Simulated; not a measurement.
Consider the substitution at a C–Si bond: `C=C[SiH](N)CC` + `[NH2][GeH3]` → `CC[NH][GeH3]` + `C=C[SiH2]N`.

Isolated molecules relaxed with PBE0-D4/def2-TZVP; ΔE leaves out vibrations. CCSD(T)/CBS is the MP2 limit (def2-TZVPP, def2-QZVPP) plus CCSD(T) − MP2 in def2-TZVPP, frozen cores. DFT in def2-TZVPP. HSE06 is defined as in plane-wave codes. For Ge outer-core shells are correlated without core-valence functions, which leaves a few kJ/mol of doubt a bond. Scalar relativity is left out up to krypton. One conformer a species, not always the lowest.

```tsv
level	ΔE (kJ/mol)
HSE06-D4	66.8
ωB97X-V	63.5
PBE-QIDH	66.4
PBE0	64.2
r2SCAN0	67.1
HSE06	64.2
RPA@PBE/def2-TZVPP	59.8
SCS-MP2/def2-QZVPP	64.5
```

(1) What does CCSD(T)/CBS give? (Estimate.)

Largest T1 diagnostic among the species: 0.011.

## Answers

(1) Computed: +66.4 kJ/mol. The listed levels differ from it by 0.4, -2.9, 0.0, -2.2, 0.7, -2.2, -6.6, -1.9 kJ/mol.

The D4 term adds +4.1 kJ/mol with B3LYP and +2.6 kJ/mol with PBE0; it sums over pairs of atoms, weighted by their polarisabilities, and B3LYP, whose exchange is more repulsive, gets the larger term. Leaving LDA and LC-ωPBE aside and taking each functional with its dispersion term where it has one, the values, not all of them listed here, spread over 5.8 kJ/mol, from CAM-B3LYP-D4 to r2SCAN0-D4.

B3LYP here is the variant with VWN-RPA as its local correlation; programs differ in this.

CCSD(T)/CBS has its own doubt, a few kJ/mol and more with outer-core shells, so smaller differences from it don't rank the levels.

Wall times of runs on species here (7 to 17 atoms): LC-wPBE/def2-TZVPP single point (2 runs), 2.7 to 4 s each on 2 threads, plus one NVIDIA H100 GPU for one of the runs; PBE0-D4/def2-TZVP vibrational analysis (3 runs), 38 s to 5.3 min each on 2 threads, plus one NVIDIA H100 GPU for one of the runs. The processor was AMD EPYC 7R13 (where recorded). Some hosts and some GPUs were shared, and the program was a development build.
